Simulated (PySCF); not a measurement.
CH₃Mg, doublet, geometry from GFN2-xTB (such geometries of metal compounds can be far from the true shape) (the spin is typed, not shown lowest); PBE0/6-31G*, IEF-PCM(water) in PySCF.

A correct input:

Here is a job for PySCF.
```python
from pyscf import gto, scf, dft, solvent

mol = gto.Mole()
mol.atom = '''
    Mg   -0.69844116   -0.41544249   -0.56530309
    C     0.83911434    0.49911685    0.67916091
    H     1.38690743   -0.26111309    1.24713351
    H     0.39746036    1.20199386    1.39437093
    H     1.56224005    1.04972799    0.06716722
'''
mol.basis = '6-31g*'
mol.spin = 1
mol.verbose = 3
mol.build()

mf = dft.UKS(mol)
mf.xc = 'pbe0'
mf = mf.PCM()
mf.with_solvent.method = 'IEF-PCM'
mf.with_solvent.eps = 78.3553
mf.kernel()
```

It converges to -239.77687 Eh.

Edit:
```diff
 mf.with_solvent.method = 'IEF-PCM'
-mf.with_solvent.eps = 78.3553
+mf.with_solvent.eps = 'water'
 mf.kernel()
```

Task: Predict the outcome of the edited job.

Result: Eps was given the solvent's name. The run stops with an error: `TypeError: unsupported operand type(s) for -: 'str' and 'float'`.

Edit:
```diff
 mf.xc = 'pbe0'
-mf = mf.PCM()
-mf.with_solvent.method = 'IEF-PCM'
-mf.with_solvent.eps = 78.3553
+mf.PCM()
 mf.kernel()
```

Task: Predict the outcome of the edited job.

Result: mf.PCM() returns a new object, which wasn't kept. The run ends without an error, but with the wrong result: -239.77100 Eh against -239.77687 Eh for the correct input (3.69 kcal/mol). Signs: mf is still a plain gas-phase UKS object, and its energy has no solvent term; <S^2> barely moves (0.756 in place of 0.754).
